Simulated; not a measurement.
Results of a calculation; reference values are marked as such.
All-electron atom: V V in [Ar] 3d1.

Level of theory: scalar-relativistic Kohn-Sham, PBE, spin-polarised, spherical densities, point nucleus; open shells are filled with parallel spins first (a radial shooting solver on a logarithmic mesh with Libxc functionals).

Energy parts (eV):
part                      energy
total                 -25727.254
kinetic                25969.424
electron-nucleus      -60186.923
Hartree                 9677.122
exchange-correlation   -1186.877

Orbitals (lengths in bohr, moments of r in powers of bohr; r(max) is where P^2 peaks):
orbital  occ.  eigenvalue (eV)      <r>   r(max)
1s up       1        -5420.341  0.06644  0.04349
1s down     1        -5420.347  0.06644  0.04349
2s up       1        -659.8937   0.3082   0.2556
2s down     1        -659.4092   0.3081   0.2556
2p up       3        -560.2539   0.2741   0.2082
2p down     3        -559.8813   0.2739   0.2081
3s up       1        -123.8689   0.9218   0.8102
3s down     1        -122.5709   0.9228   0.8105
3p up       3         -96.9891   0.9678   0.8292
3p down     3         -95.7174   0.9695   0.8296
3d up       1         -55.7551    1.078   0.8182
3d down     0         -54.5256    1.084   0.8202
4s up       0         -39.3270    2.295    2.128
4s down     0         -38.5976    2.296    2.128
4p up       0         -32.3887    2.532    2.344

The highest occupied level is 3d up at -55.755 eV. The density falls to 0.001 e/bohr^3 at r = 2.54 bohr. Spin moment in Bohr magnetons: 1. Summed over all electrons, <r^2> = 10.72 bohr^2, which gives a Langevin (diamagnetic) susceptibility term of -8.49 x 10^-6 cm^3/mol.

Time and hardware: the calculation behind this took 0.11 s of wall time on one thread (processor not recorded).
